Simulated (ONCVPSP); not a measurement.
**Gd (Z = 64): ONCV pseudisation with Wu-Cohen, scalar-relativistic reference atom.**

- Element: gadolinium (Gd)
- Generator: ONCVPSP 4.0.1
- Type: optimised norm-conserving Vanderbilt (ONCV)
- Functional: Wu-Cohen
- Relativity: scalar-relativistic
- Frozen core: [Kr] 4d10
- Valence charge: 18
- Reference configuration: 4f7 5s2 5p6 5d1 6s1.5 6p0.5
- Partial waves: 5s+6s: rc 2.25 bohr, ncon 3, nbas 7, qcut 6 1/bohr, 2 projectors; 5p+6p: rc 2.95 bohr, ncon 4, nbas 8, qcut 4.2 1/bohr, 2 projectors; 5d: rc 3.55 bohr, ncon 5, nbas 10, qcut 3.8 1/bohr, 2 projectors, debl 0.4 Ha; 4f: rc 1.05 bohr, ncon 3, nbas 8, qcut 18.3 1/bohr, 2 projectors, debl 4 Ha
- Local potential: polynomial inside 0.95 bohr (lpopt 5, dvloc0 4 Ha)
- Core correction: Teter function fitted to the true core (icmod 2), fcfact 0.7

All-electron outer shells of the reference configuration (Wu-Cohen, scalar-relativistic, ld1.x):

```csv
shell,level (eV),outermost node (bohr),outermost maximum (bohr)
4p,-276.89,0.29,0.54
4d,-148.30,0.27,0.56
5s,-50.42,0.65,1.20
5p,-27.92,0.70,1.35
4f,-9.38,–,0.56
6s,-4.54,1.60,3.37
5d,-3.07,0.79,1.95
6p,-1.61,1.92,4.50
```

Calculated quality:

| Item | Value |
| --- | --- |
| Cutoffs needed | 127 Ha and 140 Ha (the cutoffs (Ha) at which the residual kinetic energy of the hardest occupied pseudo-wave falls to 1 and 0.1 mHa per electron) |
| Ghost test | ghosts flagged at negative energy: s at -126.5 eV; GHOST(+) flagged for p at 88.1 eV, d at 109.2 eV; a true bound ghost makes a file unfit for plane-wave use |
| Configuration tests | 1 of 4 tests not solved or not reliable |
| rms error of d²Exc/dni dnj | 5.58 mHa without and 1.36 mHa with the model core |

Generation and tests took about 11 s on one core of a shared server CPU.
